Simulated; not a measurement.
Reactions of BGeH₅O₃ (`OB(O)[O][GeH3]`).

Isolated molecules relaxed with PBE0-D4/def2-TZVP; ΔE leaves out vibrations. CCSD(T)/CBS is the MP2 limit (def2-TZVPP, def2-QZVPP) plus CCSD(T) − MP2 in def2-TZVPP, frozen cores. This one scheme is used for every species. Elements past krypton have def2 core potentials. For Ge, Se, Te outer-core shells are correlated without core-valence functions, which leaves a few kJ/mol of doubt a bond. Scalar relativity is left out up to krypton. One conformer a species, not always the lowest.

```
                                                                       reaction  CCSD/CBS(def2) (kcal/mol)
                        `OB(O)[O][GeH3]` + `CC#CO` → `CC#C[O][GeH3]` + `OB(O)O`                       -1.8
                               `OB(O)[O][GeH3]` + NH₃ → `NB(O)O` + `[OH][GeH3]`                       11.2
         `OB(O)[O][GeH3]` + `[CH3][AlH][SH]` → `[CH3][AlH][S][GeH3]` + `OB(O)O`                       -4.8
          `OB(O)[O][GeH3]` + `C=CCS[SiH3]` → `[SiH3]S[CH2][GeH3]` + `C=COB(O)O`                       20.5
`OB(O)[O][GeH3]` + `FC(F)(F)SC(F)(F)F` → `OB(O)SC(F)(F)F` + `FC(F)(F)[O][GeH3]`                        2.9
                          `OB(O)[O][GeH3]` + H₂Te → `OB(O)[TeH]` + `[OH][GeH3]`                       24.9
                    `OB(O)[O][GeH3]` + `CC[SeH]` → `CC[Se]B(O)O` + `[OH][GeH3]`                       19.2
               `OB(O)[O][GeH3]` + `F[SiH]1CO1` → `F[Si]1([GeH3])CO1` + `OB(O)O`                        2.8
               `OB(O)[O][GeH3]` + `[SiH3][SeH]` → `[SiH3][Se][GeH3]` + `OB(O)O`                       -8.3
   `OB(O)[O][GeH3]` + `O[Si](Cl)(Cl)Cl` → `OB(O)O[Si](Cl)(Cl)Cl` + `[OH][GeH3]`                        2.3
```

(1) Give the CCSD(T)/CBS values in the same order. (Estimate.)

Largest T1 diagnostic: 0.013, for `F[Si]1([GeH3])CO1`.

Results:

(1) The program gave: -2.0, 11.3, -5.2, 20.5, 2.9, 23.8, 18.2, 2.4, -8.6, 2.3 kcal/mol.

Wall times of runs on species here (3 to 13 atoms): PBE0-D4/def2-TZVPP single point (25 runs), 0.25 to 7.5 s each on 2 to 4 threads, plus one NVIDIA H100 GPU for 4 of the runs; PBE0-D4/def2-TZVP vibrational analysis (19 runs), 1.5 s to 3.5 min each on 2 to 4 threads, plus one NVIDIA H100 GPU for one of the runs. They ran on various AMD EPYC, Arm Neoverse and Intel Xeon processors (where recorded). Some hosts and some GPUs were shared with other jobs. The program was a development build.
